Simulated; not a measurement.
Q: The mean radii <r> (bohr) of the occupied orbitals of an atom or ion are listed with their occupations. Calculated with a radial shooting solver on a logarithmic mesh with Libxc functionals: scalar-relativistic Kohn-Sham, PBE, spin-polarised, spherical densities, point nucleus.

| orbital | occ. | <r> |
|---|---|---|
| 1s up | 1 | 0.01455 |
| 1s down | 1 | 0.01455 |
| 2s up | 1 | 0.06116 |
| 2s down | 1 | 0.06116 |
| 2p up | 3 | 0.05640 |
| 2p down | 3 | 0.05640 |
| 3s up | 1 | 0.1578 |
| 3s down | 1 | 0.1578 |
| 3p up | 3 | 0.1611 |
| 3p down | 3 | 0.1611 |
| 3d up | 5 | 0.1463 |
| 3d down | 5 | 0.1463 |
| 4s up | 1 | 0.3438 |
| 4s down | 1 | 0.3438 |
| 4p up | 3 | 0.3687 |
| 4p down | 3 | 0.3687 |
| 4d up | 5 | 0.3842 |
| 4d down | 5 | 0.3842 |
| 4f up | 7 | 0.3877 |
| 4f down | 7 | 0.3877 |
| 5s up | 1 | 0.7314 |
| 5s down | 1 | 0.7314 |
| 5p up | 3 | 0.8256 |
| 5p down | 3 | 0.8255 |
| 5d up | 5 | 0.9957 |
| 5d down | 5 | 0.9955 |
| 6s up | 1 | 1.674 |
| 6s down | 1 | 1.671 |
| 6p up | 3 | 2.089 |
| 6p down | 3 | 2.076 |
| 7s up | 1 | 4.276 |

Name the element and its charge. Open shells, if any, are filled with parallel spins first.

A: Z = 88, radium, charge +1: Ra+ in [Rn] 7s1. The 1s radius gives Z: for a bare nucleus <r> = (2 gamma + 1)/(2Z) with gamma = sqrt(1 - (Z/c)^2), 0.01439 bohr for Z = 88, and screening makes it slightly larger (0.01455 here). The occupations add up to 87, and the charge is Z minus that.

Cost: the run behind this took 0.28 s of wall time on one thread (processor not recorded).
